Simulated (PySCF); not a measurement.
## Assigning NMR signals

Geometry:
```
atom   x (Å)   y (Å)   z (Å)
  C1   3.546   0.864  -0.829
  C2   2.688  -0.371  -0.744
  O3   1.379   0.029  -0.345
  C4   0.469  -0.942  -0.233
  O5   0.709  -2.104  -0.443
  C6  -0.866  -0.423   0.178
  C7  -1.904  -1.344   0.350
  C8  -3.166  -0.899   0.731
  C9  -3.401   0.459   0.941
 C10  -2.355   1.359   0.763
 F11  -2.576   2.657   0.960
 C12  -1.088   0.941   0.385
 H13   3.605   1.369   0.146
 H14   3.138   1.575  -1.562
 H15   4.565   0.594  -1.140
 H16   3.077  -1.098  -0.012
 H17   2.621  -0.898  -1.709
 H18  -1.695  -2.401   0.178
 H19  -3.980  -1.613   0.868
 H20  -4.382   0.835   1.239
 H21  -0.286   1.668   0.254
```

[PySCF: σ from GIAO-KT2/pcSseg-2; J couplings at B3LYP/pcJ-1 (spin–dipole term only in couplings to heteroatoms); PBE0-D3(BJ)/def2-SVP geometry; no solvent model; averaged over atoms made equivalent by symmetry, fast rotation or ring inversion; relativity neglected; a single conformation]

Referencing at the same level of theory: TMS for 13C (σref 182.28) and 1H (σref 31.18).

(1) Assign these signals to the numbered atoms. 13C{1H} NMR (computed): δ 166.2 (C, d, J = 315.3 Hz), 162.4 (C), 131.6 (C, d, J = 4.4 Hz), 128.1 (CH, d, J = 4.8 Hz), 124.2 (CH), 118.1 (CH, d, J = 18.9 Hz), 114.5 (CH, d, J = 20.2 Hz), 64.1 (CH2), 15.2 (CH3).

(2) Assign these signals to the numbered atoms. 1H NMR (300 MHz, computed): δ 8.04 (dd, J = 8.7, 1.2 Hz, 1H), 7.72 (ddd, J = 9.6, 2.6, 1.2 Hz, 1H), 7.34 (td, J = 9.0, 5.0 Hz, 1H), 7.10 (ddd, J = 9.2, 8.3, 2.6 Hz, 1H), 4.24 (q, J = 8.2 Hz, 2H), 1.39 (t, J = 8.2 Hz, 3H).

Results:

(1) 
| δ (ppm) | atoms | environment | reason |
| --- | --- | --- | --- |
| 166.2 | C10 | aromatic carbon bearing fluorine | the electronegative substituent deshields the carbon that carries it |
| 162.4 | C4 | ester carbonyl carbon | it is a carbonyl in resonance with an O or N lone pair, the region of acids, esters and amides |
| 131.6 | C6 | substituted aromatic carbon | – |
| 128.1 | C8 | aromatic CH | the aromatic region |
| 124.2 | C7 | aromatic CH | – |
| 118.1 | C9 | aromatic CH | – |
| 114.5 | C12 | aromatic CH | – |
| 64.1 | C2 | sp3 CH2 bonded to O | deshielded by the electronegative neighbour |
| 15.2 | C1 | methyl carbon | saturated and bonded to C and H only |

(2) 
```tsv
δ (ppm)	atoms	environment	reason
8.04	H18	hydrogen on an aromatic CH	ring current plus the deshielding of an ortho carbonyl group
7.72	H21	hydrogen on an aromatic CH	–
7.34	H19	hydrogen on an aromatic CH	–
7.10	H20	hydrogen on an aromatic CH	–
4.24	H16/H17	hydrogen on an sp3 CH2 bonded to O	its carbon carries O, which withdraws density
1.39	H13/H14/H15	hydrogen on a methyl carbon	–
```

C–F couplings over four or more bonds (about 3 Hz to the para carbon of a fluoroarene) are left out. Common functionals overestimate the size of one-bond C–F couplings by tens of Hz; these are unscaled. Multiplet labels drop couplings under 1 Hz and merge nearly equal ones. Unscaled 3J(H,H) at this level run about 10 % above measured values. Shifts are as computed. Against solution values, carbons near 30 ppm lie about +3 ppm off and those near 130 ppm about -1 ppm. Of 1211 compounds with measured shifts, 218 miss one by over three times the rms of a fit or turn the order of signals round; such compounds aren't used in these exercises.

Wall time of the runs with 21 atoms in the input: B3LYP/pcJ-1 indirect spin-spin coupling, 3.4 min; KT2/pcSseg-2 NMR shielding, 6.2 min. They ran on 2 threads of AMD EPYC. The times give a sense of scale, and aren't a controlled comparison. The hosts were shared with other jobs, which can slow a run.
